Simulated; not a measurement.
All-electron atom: Am3+ in [Rn] 5f5.5 7p0.5 (fractional occupations, a model configuration).

All-electron calculation, scalar-relativistic Kohn-Sham, exchange-only r2SCAN, spin-polarised, spherical densities, finite nucleus; open shells are filled with parallel spins first (spin-orbit coupling, left out, can overturn this in heavy ions); meta-GGA in the generalised Kohn-Sham scheme; Fermi nuclear charge, rms radius 5.9048 fm. Program: a radial shooting solver on a logarithmic mesh with Libxc functionals.

Energy parts (eV):
part                   energy
total              -826198.77
kinetic             984028.09
electron-nucleus  -2100063.19
Hartree             303269.94
exchange            -13433.62

Orbitals (lengths in bohr, moments of r in powers of bohr; r(90%) holds 90 % of the orbital's charge):
orbital	occ.	eigenvalue (eV)	r(90%)	<r>	<r^4>	<r^2>
1s up	1	-125570.9	0.0242	0.01301	1.651e-07	0.0002390
1s down	1	-125570.9	0.0242	0.01301	1.651e-07	0.0002390
2s up	1	-23835.13	0.0854	0.05458	0.00002223	0.003553
2s down	1	-23835.14	0.0854	0.05458	0.00002223	0.003553
2p up	3	-19587.93	0.0840	0.05131	0.00002091	0.003232
2p down	3	-19587.93	0.0840	0.05131	0.00002091	0.003232
3s up	1	-6119.727	0.207	0.1408	0.0007810	0.02273
3s down	1	-6118.779	0.207	0.1408	0.0007808	0.02273
3p up	3	-4945.602	0.218	0.1458	0.0009554	0.02469
3p down	3	-4944.609	0.218	0.1458	0.0009551	0.02469
3d up	5	-3971.474	0.206	0.1329	0.0007426	0.02065
3d down	5	-3970.722	0.206	0.1329	0.0007423	0.02064
4s up	1	-1620.502	0.434	0.3039	0.01548	0.1041
4s down	1	-1620.039	0.434	0.3040	0.01549	0.1042
4p up	3	-1235.879	0.474	0.3284	0.02180	0.1224
4p down	3	-1235.571	0.474	0.3284	0.02180	0.1224
4d up	5	-863.3599	0.503	0.3403	0.02722	0.1332
4d down	5	-862.9757	0.502	0.3403	0.02719	0.1332
4f up	7	-475.7532	0.515	0.3340	0.02992	0.1302
4f down	7	-474.9424	0.515	0.3339	0.02977	0.1300
5s up	1	-390.4157	0.887	0.6296	0.2738	0.4426
5s down	1	-387.4591	0.883	0.6270	0.2694	0.4391
5p up	3	-270.5969	1.01	0.7085	0.4509	0.5628
5p down	3	-266.4709	1.00	0.7051	0.4430	0.5576
5d up	5	-146.6953	1.20	0.8234	0.8904	0.7693
5d down	5	-141.5663	1.19	0.8198	0.8834	0.7637
5f up	5.5	-33.5159	1.90	1.204	5.824	1.737
5f down	0	-28.2961	1.97	1.237	6.900	1.852
6s up	1	-82.7756	1.93	1.362	6.053	2.067
6s down	1	-78.3354	1.97	1.386	6.581	2.145
6p up	3	-52.4243	2.35	1.646	13.34	3.030
6p down	3	-49.3042	2.41	1.682	14.55	3.163
6d up	0	-24.1220	3.52	2.371	64.90	6.406
6d down	0	-21.6848	3.50	2.366	64.40	6.376
7s up	0	-23.3770	4.51	3.191	178.9	11.30
7s down	0	-20.5244	4.56	3.181	185.2	11.33
7p up	0.5	-17.2825	5.50	3.935	399.2	17.07

The highest occupied level is 7p up at -17.282 eV. The configuration is held as typed, so some empty levels lie below it. The spin density at the nucleus is -9.9 e/bohr^3 (1s -0.1, 2s -1.2, 3s -27.6, 4s 35.0, 5s -122.7, 6s 106.7). The density falls to 0.001 e/bohr^3 at r = 4.02 bohr. The electron density at the nucleus is 8.749e+06 e/bohr^3 (large components only). Spin moment in Bohr magnetons: 6.

The run behind this took 0.23 s on one thread (processor not recorded).
